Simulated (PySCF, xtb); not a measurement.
B(H)3(CO) anion (CH₃BO), SMILES B.[C-]#[O+] (of its parts, which are bonded in the computed structure), charge -1, multiplicity 2.

Geometry optimised at B3LYP-D3(BJ)/def2-SVPD. The multiplicity is an assumed one; other spin states were not compared. The isomer is the one that the SMILES or the coordinates give; other isomers of the formula were not compared.

Level of theory: C-PCM-M06-2X/def2-SVPD (PySCF).

The values are the electrostatic part of the solvation free energy, E(continuum) − E(gas) at the gas-phase geometry, in a cavity of scaled van der Waals radii (PySCF's table); cavitation and dispersion terms are not included.

```tsv
solvent	ε	ΔG(elec) (kcal/mol)
water	78.36	-56.5
cyclohexanone	15.62	-53.6
ethanol	24.85	-54.9
```

For comparison, GFN2-xTB/ALPB(water) (xtb, at the GFN2-xTB geometry, all terms of that model) gives -63.0 kcal/mol.
